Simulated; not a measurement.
Compare A (`C[Si](C)([SeH])[SeH]`) with its isomer B (`C[Se][SiH2][Se]C`).

Gas-phase electronic energies from the program, PBE0-D4/def2-TZVP geometries. CCSD(T)/CBS adds triple-zeta CCSD(T) − MP2 to the extrapolated MP2 energy (def2 sets, frozen cores). Functionals use def2-TZVPP. B3LYP here is the variant with VWN-RPA as its local correlation; programs differ in this. For Se outer-core shells are correlated without core-valence functions, which leaves a few kJ/mol of doubt a bond. Scalar relativity is left out up to krypton. One conformer a species, not always the lowest.

A:

Z-matrix (Å, degrees):
```
C
Si 1 1.864
H 1 1.092 2 111.1
H 1 1.093 2 110.6 3 -120.4
H 1 1.092 2 109.9 3 119.7
C 2 1.864 1 112.3 3 -177.4
Se 2 2.289 1 112.0 3 -60.0
Se 2 2.289 1 104.6 3 60.8
H 6 1.092 2 109.9 1 -57.6
H 6 1.092 2 111.1 1 -177.3
H 6 1.093 2 110.6 1 62.3
H 7 1.468 2 93.2 1 63.9
H 8 1.468 2 93.2 1 -174.0
```

B:

```xyz
13

C    -0.860   -1.166    2.187
Se   -0.702   -1.519    0.267
Si   -1.044    0.609   -0.457
Se   -0.016    0.905   -2.447
C     1.812    0.568   -1.835
H    -1.896   -0.969    2.454
H    -0.515   -2.066    2.694
H    -0.227   -0.325    2.465
H    -2.472    0.931   -0.705
H    -0.512    1.508    0.605
H     2.430    0.508   -2.729
H     2.152    1.388   -1.205
H     1.851   -0.375   -1.293
```

Q: Which isomer does CCSD(T)/CBS put lower? Give the gap. (Estimate.)

A: the program gave: A, by 26.7 kcal/mol.

Q: Give E(B) − E(A) in kcal/mol with PBE-D4, ωB97M-V, CCSD(T)/def2-TZVPP, HF/def2-TZVPP, r2SCAN-D4, B3LYP, B2PLYP. (Best estimate.)

A: The calculation gave: PBE-D4 25.6, ωB97M-V 27.8, CCSD(T)/def2-TZVPP 26.1, HF/def2-TZVPP 25.0, r2SCAN-D4 27.7, B3LYP 24.7, B2PLYP 25.4. None reverses the order clearly.

Largest T1 diagnostic: 0.009.

In def2-TZVPP, CCSD(T) changes the Hartree–Fock value by +1.1 kcal/mol (the triples alone add −0.3 kcal/mol) and MP2 changes it by +1.6 kcal/mol. The D4 term adds +1.0 kcal/mol with B3LYP and +0.6 kcal/mol with PBE0; it sums over pairs of atoms, weighted by their polarisabilities, and B3LYP, whose exchange is more repulsive, gets the larger term.

Wall-clock times of runs on species here (13 atoms): PBE-D4/def2-TZVPP single point (2 runs), 3.1 to 3.3 s each; r2SCAN-D4/def2-TZVPP single point (2 runs), 3.5 to 3.7 s each; PBE0-D4/def2-TZVPP single point (2 runs), 3.7 to 3.9 s each; wB97M-V/def2-TZVPP single point (2 runs), 4.1 to 6 s each; CCSD(T)/def2-TZVPP single point (2 runs), 8 to 8.5 s each; PBE0-D4/def2-TZVP relaxation (2 runs), 14 to 50 s each. They ran on one NVIDIA H100 GPU, with 2 threads of AMD EPYC 7R13. The hosts and some GPUs were shared, so the times are rough. The program was a development build.
